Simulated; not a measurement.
Reactions of `[CH3][GaH][Cl]`.

Isolated molecules relaxed with PBE0-D4/def2-TZVP; ΔE leaves out vibrations. CCSD(T)/CBS is the MP2 limit (def2-TZVPP, def2-QZVPP) plus CCSD(T) − MP2 in def2-TZVPP, frozen cores. This one scheme is used for every species, atoms too. DFT in def2-TZVPP. B3LYP here is the variant with VWN-RPA as its local correlation; programs differ in this. No spin–orbit coupling; open shells (•) take unrestricted orbitals. Spin–orbit coupling would lower the free atoms: a little for Cl. For Br, Ga outer-core shells are correlated without core-valence functions, so the limit isn't a true one: a few kJ/mol of doubt a bond, and 10 to 20 or more in all where bonds break to atoms. Scalar relativity is left out up to krypton. One conformer a species, not always the lowest.

```tsv
reaction	CCSD(T)/CBS(def2) (kJ/mol)
`[CH3][GaH][Cl]` + Cl• → `[CH3][Ga][Cl]`• + HCl	-95
`[CH3][GaH][Cl]` + HBr → `[Cl][GaH][Br]` + CH₄	?
`[CH3][GaH][Cl]` + `C[O][Ga]([OH])[Cl]` → `C[O][Ga]([CH3])[Cl]` + `[OH][GaH][Cl]`	-16
`[CH3][GaH][Cl]` + HCl → `[Cl][GaH][Cl]` + CH₄	?
`[CH3][GaH][Cl]` + `[CH3]`• → `[CH3][Ga][Cl]`• + CH₄	-117
`[CH3][GaH][Cl]` + `C=O` → `[CH3][GaH][CH]=O` + HCl	158
```

Q: Fill in the missing values. (An estimate is asked.)

A: The calculation gave: `[CH3][GaH][Cl]` + HBr → `[Cl][GaH][Br]` + CH₄: -136.4 kJ/mol; `[CH3][GaH][Cl]` + HCl → `[Cl][GaH][Cl]` + CH₄: -124.9 kJ/mol.

Largest T1 diagnostic: 0.015, for `C=O`.

Wall-clock times of runs on species here (2 to 11 atoms): PBE0-D4/def2-TZVPP single point (13 runs), 0.2 to 5.5 s each; PBE0-D4/def2-TZVP vibrational analysis (12 runs), 1.5 s to 3.1 min each. They ran on 2 to 4 threads of various AMD EPYC and Intel Xeon processors (where recorded). Some hosts were shared, so the times are rough. The program was a development build.
